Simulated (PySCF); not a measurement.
Start geometry of `C=N[SiH2]O` from GFN2-xTB (Å):
```
atom  x, y, z in Å
C1     1.744    0.317    0.196
N2     0.672    0.034   -0.369
Si3   -0.906   -0.430    0.170
O4    -1.959    0.486   -0.658
H5     2.620    0.551   -0.406
H6     1.891    0.359    1.280
H7    -1.294   -0.168    1.549
H8    -0.964   -1.841   -0.213
H9    -1.791    0.698   -1.573
```

Task: What comes out of this run: PBE0-D3(BJ)/def2-SVP geometry optimisation, gas phase (PySCF 2.14.0)?

Result: 
```
atom  x, y, z in Å
C1     1.777    0.356    0.275
N2     0.809    0.027   -0.463
Si3   -0.810   -0.351    0.088
O4    -1.892    0.642   -0.681
H5     2.767    0.588   -0.163
H6     1.726    0.440    1.384
H7    -1.004   -0.106    1.548
H8    -1.031   -1.789   -0.244
H9    -1.842    0.659   -1.642
```

The energy falls by 0.121 eV over 11 energy and gradient evaluations, the largest force component goes from 0.0197 to 4.0e-04 Eh/bohr, and the atoms move by 0.162 Å rms after alignment. The bond that changes most is Si3–H7 (oxygen-bound silicon to Si–H hydrogen), which lengthens by 0.037 Å. Bonds longer at the end by more than 0.005 Å: 8 of 8; shorter: 0. Among the angles that change most is C1–N2–Si3, from 134.8° to 125.6°. Among the dihedrals that turn most is N2–Si3–O4–H9, from 38° to 53°. Rotational constants go from 17944, 3532, 3175 to 17274, 3481, 3192 MHz. The orientation of the end geometry is arbitrary; only internal coordinates are fixed.

The run used 85 basis functions and 74 SCF cycles in all. The run took 35 s wall on x86-64 server, one thread (shared host).

Not checked by PBE0-D3(BJ)/def2-SVP frequencies. One conformer, not necessarily the lowest.
